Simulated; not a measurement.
Born–Oppenheimer molecular dynamics of H$_{7}$PSn (9 atoms, charge 0, multiplicity 1). It starts at the highest image of a converged band. Of that band: Neighbouring images differ by up to 3.0 eV, so the band resolves the path poorly. A vibrational analysis at the climbing image gives one clearly imaginary mode, 1787i cm⁻¹: a first-order saddle point.

All numbers below come from RKS BHLYP-D4/def2-SVP.

| Item | Value |
| --- | --- |
| ensemble | NVE (velocity Verlet) |
| time step | 0.5 fs |
| steps asked | 200 |
| starting velocities drawn for | 300 K |
| seed | 4236 |

First frame:

```xyz
9
Properties=species:S:1:pos:R:3
Sn -0.108 0.085 -0.176
H -0.168 -0.644 1.703
H 1.595 0.184 0.097
H -0.608 1.661 -0.587
H -0.474 -1.251 -1.145
P -2.893 -0.089 0.818
H -3.049 -1.384 1.378
H -2.892 0.586 2.066
H -1.105 -0.460 1.467
```

Q: How far do the bonds stretch over the last three quarters of this one trajectory? (Pairs bonded in most of those frames.)

A: 
| bond | mean (Å) | spread (Å) | shortest | longest |
| --- | --- | --- | --- | --- |
| Sn1–H2 | 1.745 | 0.144 | 1.52 | 1.97 |
| Sn1–H3 | 1.730 | 0.048 | 1.64 | 1.81 |
| Sn1–H4 | 1.711 | 0.008 | 1.70 | 1.73 |
| Sn1–H5 | 1.700 | 0.020 | 1.66 | 1.74 |
| P6–H7 | 1.434 | 0.025 | 1.39 | 1.48 |
| P6–H8 | 1.429 | 0.010 | 1.41 | 1.45 |
| P6–H9 | 1.512 | 0.195 | 1.16 | 1.78 |

Mean temperature of the second half: 2776 K. The conserved energy stayed within 1.6 meV per atom of its start (net change 0.0077 meV per atom), so the integration is sound. The kinetic energy rose, since the run started high on the potential surface and went downhill. It ends in pieces (H3P + H4Sn), so much of that is their flight and rotation, not heat. A run of 0.1 ps of so small a system gives no equilibrium averages. The orbitals stay closed-shell, which can raise the energy where a bond breaks towards radicals; this wasn't checked here.

Time of the run: 5.4 min on 1 thread of Intel(R) Xeon(R) 6975P-C (Granite Rapids), on a shared host, peak memory 0.21 GiB.
